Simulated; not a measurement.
Reactions of CH$_{10}$N$_{2}$Si$_{2}$ (`NC([SiH3])N[SiH3]`).

Computed with an electronic-structure code on PBE0-D4/def2-TZVP structures; ΔE is electronic, products minus reactants. CBS: MP2 limit from def2 TZ/QZ plus the TZ coupled-cluster correction, frozen cores. This one scheme is used for every species. DFT in def2-TZVPP. def2 core potentials past Kr. For Ga, I outer-core shells are correlated without core-valence functions, which leaves a few kJ/mol of doubt a bond. Scalar relativity is left out up to krypton. One conformer a species, not always the lowest.

```json
{"reaction": "`NC([SiH3])N[SiH3]` + `COCI` → `[SiH3]OCI` + `CNC(N)[SiH3]`", "HF/CBS(def2) (kJ/mol)": "-56", "PBE-D4 (kJ/mol)": "-42", "MP2/CBS(def2) (kJ/mol)": "-53", "B2PLYP (kJ/mol)": "-50", "CCSD(T)/CBS(def2) (kJ/mol)": "-51"}
{"reaction": "`NC([SiH3])N[SiH3]` + `N=[C](O)[GaH2]` → `O/[C]([GaH2])=N/[SiH3]` + `NCN[SiH3]`", "HF/CBS(def2) (kJ/mol)": "-102", "PBE-D4 (kJ/mol)": "-83", "MP2/CBS(def2) (kJ/mol)": "-95", "B2PLYP (kJ/mol)": "-93", "CCSD(T)/CBS(def2) (kJ/mol)": "-91"}
{"reaction": "`NC([SiH3])N[SiH3]` + `C[CH2][GaH][Cl]` → `[SiH3][CH2][GaH][Cl]` + `CNC(N)[SiH3]`", "HF/CBS(def2) (kJ/mol)": "50", "PBE-D4 (kJ/mol)": "42", "MP2/CBS(def2) (kJ/mol)": "49", "B2PLYP (kJ/mol)": "47", "CCSD(T)/CBS(def2) (kJ/mol)": "47"}
{"reaction": "`NC([SiH3])N[SiH3]` + CH₃OH → `COC(N)[SiH3]` + `N[SiH3]`", "HF/CBS(def2) (kJ/mol)": "-22", "PBE-D4 (kJ/mol)": "-9", "MP2/CBS(def2) (kJ/mol)": "-8", "B2PLYP (kJ/mol)": "-17", "CCSD(T)/CBS(def2) (kJ/mol)": "-10"}
{"reaction": "`NC([SiH3])N[SiH3]` + `[NH2][Al]([NH2])[F]` → `[NH2][Al]([F])[NH][SiH3]` + `NCN[SiH3]`", "HF/CBS(def2) (kJ/mol)": "-111", "PBE-D4 (kJ/mol)": "-72", "MP2/CBS(def2) (kJ/mol)": "-87", "B2PLYP (kJ/mol)": "-90", "CCSD(T)/CBS(def2) (kJ/mol)": "-85"}
{"reaction": "`NC([SiH3])N[SiH3]` + `C=C=C(N)F` → `C=C=C(F)N[SiH3]` + `NCN[SiH3]`", "HF/CBS(def2) (kJ/mol)": "-100", "PBE-D4 (kJ/mol)": "-64", "MP2/CBS(def2) (kJ/mol)": "-82", "B2PLYP (kJ/mol)": "-83", "CCSD(T)/CBS(def2) (kJ/mol)": "-79"}
{"reaction": "`NC([SiH3])N[SiH3]` + `C#C[SiH2]CC` → `C#C[SiH2]C[SiH3]` + `CNC(N)[SiH3]`", "HF/CBS(def2) (kJ/mol)": "57", "PBE-D4 (kJ/mol)": "50", "MP2/CBS(def2) (kJ/mol)": "59", "B2PLYP (kJ/mol)": "55", "CCSD(T)/CBS(def2) (kJ/mol)": "55"}
{"reaction": "`NC([SiH3])N[SiH3]` + `C=C(N)S` → `C=C(N)S[SiH3]` + `NCN[SiH3]`", "HF/CBS(def2) (kJ/mol)": "-102", "PBE-D4 (kJ/mol)": "-84", "MP2/CBS(def2) (kJ/mol)": "-95", "B2PLYP (kJ/mol)": "-92", "CCSD(T)/CBS(def2) (kJ/mol)": "-90"}
{"reaction": "`NC([SiH3])N[SiH3]` + `NC(O)O` → `OC(O)N[SiH3]` + `NCN[SiH3]`", "HF/CBS(def2) (kJ/mol)": "-92", "PBE-D4 (kJ/mol)": "-53", "MP2/CBS(def2) (kJ/mol)": "-68", "B2PLYP (kJ/mol)": "-72", "CCSD(T)/CBS(def2) (kJ/mol)": "-66"}
{"reaction": "`NC([SiH3])N[SiH3]` + `NC(N)S` → `NC(S)N[SiH3]` + `NCN[SiH3]`", "HF/CBS(def2) (kJ/mol)": "-99", "PBE-D4 (kJ/mol)": "-65", "MP2/CBS(def2) (kJ/mol)": "-81", "B2PLYP (kJ/mol)": "-82", "CCSD(T)/CBS(def2) (kJ/mol)": "-77"}
```

Largest T1 diagnostic: 0.015, for `O/[C]([GaH2])=N/[SiH3]`.

Wall times of runs on species here (6 to 15 atoms): PBE-D4/def2-TZVPP single point (24 runs), 0.65 to 14 s each on 2 to 4 threads, plus one NVIDIA H100 GPU for one of the runs; PBE0-D4/def2-TZVPP single point (24 runs), 0.6 to 8 s each on 2 to 4 threads, plus one NVIDIA H100 GPU for one of the runs; PBE0-D4/def2-TZVP relaxation (24 runs), 4 to 76 s each on 2 to 4 threads, plus one NVIDIA H100 GPU for one of the runs; PBE0-D4/def2-TZVP vibrational analysis (13 runs), 15 s to 4.2 min each on 2 to 4 threads; CCSD(T)/def2-TZVPP single point (24 runs), 3.6 s to 17 min each on 2 to 4 threads, plus one NVIDIA H100 GPU for 2 of the runs. They ran on various AMD EPYC, Arm Neoverse and Intel Xeon processors (where recorded). Some hosts and some GPUs were shared, so the times are rough. The program was a development build.
